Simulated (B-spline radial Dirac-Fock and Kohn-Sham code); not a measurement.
The computed values come from an atomic code on a B-spline grid: ΔSCF Dirac-Fock with Breit, self-energy and vacuum polarisation, finite nucleus, configuration average. Free neutral atoms.

Task: Order these X-ray lines by photon energy, lowest first.
A. Sn Lγ5
B. Np Mβ
C. Pu Mζ1
D. Ho Lℓ
E. Po Mβ
F. Zr Lγ2

Result: F (2507.7 eV), E (2612.1 eV), C (2648.6 eV), B (3436.5 eV), A (4011.1 eV), D (5935.9 eV).
